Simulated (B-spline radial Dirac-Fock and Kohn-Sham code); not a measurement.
# Pu⁷⁺: scattering cross sections and density moments

System: Pu⁷⁺ in the configuration [Xe] 4f14 5d10 5f3 6s2 6p4.

Input of the calculation (task.json; shells as n, l, electrons):

```json
{"items": [{
  "Z": 94,
  "q": 7,
  "cfg": [[1, 0, 2], [2, 0, 2], [2, 1, 6], [3, 0, 2], [3, 1, 6], [3, 2, 10], [4, 0, 2], [4, 1, 6], [4, 2, 10], [4, 3, 14], [5, 0, 2], [5, 1, 6], [5, 2, 10], [5, 3, 3], [6, 0, 2], [6, 1, 4]],
  "A": 244,
  "rrms": 5.8948,
  "do": ["scatter"],
  "s": [0.0, 0.05, 0.1, 0.15, 0.2, 0.25, 0.3, 0.35, 0.4, 0.45, 0.5, 0.6, 0.7, 0.8, 0.9, 1.0, 1.1, 1.2, 1.4, 1.6, 1.8, 2.0, 2.5, 3.0, 3.5, 4.0, 5.0, 6.0],
  "pz": [0, 0.1, 0.2, 0.3, 0.4, 0.5, 0.6, 0.8, 1.0, 1.2, 1.4, 1.6, 1.8, 2.0, 2.5, 3.0, 4.0, 5.0, 7.0, 10.0, 15.0, 20.0, 30.0, 40.0, 60.0, 100.0],
  "hv_scatter": [2000, 5000, 10000, 30000, 50000, 100000, 200000, 500000]
}]}
```

Run with: `python xray_run.py task.json out`

Level of theory: Dirac-Fock orbitals of the configuration average with a finite nucleus; a B-spline atomic structure program.

```
Sum of ⟨r⟩                          : 39.96 bohr
Sum of ⟨r²⟩                         : 36.05 bohr²
Sum of ⟨1/r⟩                        : 814.53 per bohr
Langevin diamagnetic susceptibility : -28.6 × 10⁻⁶ cm³/mol
Lamb shielding (α²/3)Σ⟨1/r⟩         : 14460 ppm
```

Coherent scattering is the Thomson cross section weighted by f₀², without anomalous dispersion; incoherent scattering is Klein-Nishina weighted by S. The Lamb formula is the non-relativistic shielding expression. Electron correlation is left out.

```csv
hν (keV),coherent (b),incoherent (b),incoherent per electron (b)
2,4676,1.927,0.0222
5,3560,6.980,0.0802
10,2248,13.69,0.157
30,657.6,27.37,0.315
50,319.7,32.49,0.373
100,105.2,34.92,0.401
200,31.62,32.14,0.369
500,5.898,24.36,0.280
```

Incoherent scattering overtakes coherent scattering between 100 and 200 keV.
